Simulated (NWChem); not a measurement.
```csv
,SMILES,formula,geometry optimised at
A,[SH][HfH3],HfH4S,PBE0/def2-SVP
B,[F][HfH]([F])[F],HfHF3,PBE0/def2-SVP
C,[SH][ZrH3],ZrH4S,PBE0/def2-SVP
D,[Cl][Hf]([F])([F])[F],HfClF3,PBE0/def2-SVP
```

Q: Rank by static isotropic polarisability, lowest first, as NWChem gives it at PBE/def2-SVPD; def2 core potentials past Kr.

A: B (41.8 bohr³), D (52.6 bohr³), A (72.9 bohr³), C (75.6 bohr³)
